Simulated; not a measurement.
The numbers below are computed, except where a source is named.
All-electron atom: Lr2+ in [Rn] 5f12.5 6d1 7s1 7p0.5 (fractional occupations, a model configuration).

Level of theory: non-relativistic Kohn-Sham, BLYP, spin-polarised, spherical densities, point nucleus; open shells are filled with parallel spins first (spin-orbit coupling, left out, can overturn this in heavy ions); relativity is left out, which matters for an element this heavy (a radial shooting solver on a logarithmic mesh with Libxc functionals).

Energy parts (hartree):
| part | energy |
|---|---|
| total | -33561.8531 |
| kinetic | 33556.8985 |
| electron-nucleus | -79552.1908 |
| Hartree | 12958.1946 |
| exchange-correlation | -524.7553 |

Orbitals (lengths in bohr, moments of r in powers of bohr; <r^-3> diverges for s and p1/2; r(max) is where P^2 peaks; r(90%) holds 90 % of the orbital's charge):
orbital  occ.  eigenvalue (hartree)    r(max)  r(90%)  <r^-3>       <r^4>
1s up       1             -4668.867  0.009745  0.0261       -   2.078e-07
1s down     1             -4668.867  0.009745  0.0261       -   2.078e-07
2s up       1             -829.1772   0.05256  0.0935       -  0.00003191
2s down     1             -829.1747   0.05256  0.0935       -  0.00003191
2p up       3             -805.3688   0.04061  0.0829   40050  0.00001964
2p down     3             -805.3670   0.04061  0.0829   40050  0.00001964
3s up       1             -217.3692    0.1411   0.219       -   0.0009904
3s down     1             -217.3549    0.1410   0.219       -   0.0009904
3p up       3             -205.4167    0.1318   0.212    9290   0.0008489
3p down     3             -205.4034    0.1318   0.212    9290   0.0008489
3d up       5             -183.0660    0.1022   0.189    1712   0.0005287
3d down     5             -183.0557    0.1022   0.189    1712   0.0005286
4s up       1             -58.66642    0.3031   0.448       -     0.01762
4s down     1             -58.66013    0.3031   0.448       -     0.01761
4p up       3             -52.92300    0.2989   0.449    2536     0.01768
4p down     3             -52.91632    0.2989   0.449    2536     0.01767
4d up       5             -42.15021    0.2850   0.449   436.1     0.01729
4d down     5             -42.14238    0.2850   0.449   436.1     0.01728
4f up       7             -27.04548    0.2364   0.435   119.5     0.01508
4f down     7             -27.03399    0.2365   0.435   119.5     0.01507
5s up       1             -13.70332    0.6048   0.887       -      0.2756
5s down     1             -13.66174    0.6046   0.887       -      0.2753
5p up       3             -11.31337    0.6176   0.923   665.5      0.3203
5p down     3             -11.27116    0.6174   0.923   666.1      0.3200
5d up       5              -7.03683    0.6473    1.02   98.99      0.4665
5d down     5              -6.99354    0.6471    1.02   99.09      0.4663
5f up       7              -1.85052    0.7290    1.37   17.25       1.593
5f down   5.5              -1.80687    0.7288    1.37   17.25       1.599
6s up       1              -2.50510     1.277    1.98       -       6.787
6s down     1              -2.46727     1.278    1.98       -       6.791
6p up       3              -1.80949     1.383    2.22   106.3       10.66
6p down     3              -1.77227     1.383    2.22   106.1       10.64
6d up       1              -0.80037     1.756    3.16   8.915       42.35
6d down     0              -0.76209     1.754    3.14   8.979       41.74
7s up       1              -0.64279     3.037    4.66       -       206.3
7s down     0              -0.59915     3.023    4.70       -       212.6
7p up     0.5              -0.48586     3.487    5.40   15.90       369.7

The highest occupied level is 7p up at -13.221 eV. The configuration is held as typed, so some empty levels lie below it. The density falls to 0.001 e/bohr^3 at r = 4.63 bohr. The spin density at the nucleus is 20.53 e/bohr^3 (1s 0.02, 2s -0.18, 3s -0.32, 4s -0.10, 5s -0.66, 6s 0.27, 7s 21.51). Summed over all electrons, <r^2> = 70.53 bohr^2, which gives a Langevin (diamagnetic) susceptibility term of -55.9 x 10^-6 cm^3/mol. The electron density at the nucleus is 7.918e+05 e/bohr^3. Virial ratio -V/T = 2.00015. Spin moment in Bohr magnetons: 4.

Run time: the run behind this took 0.29 s on one thread (processor not recorded).
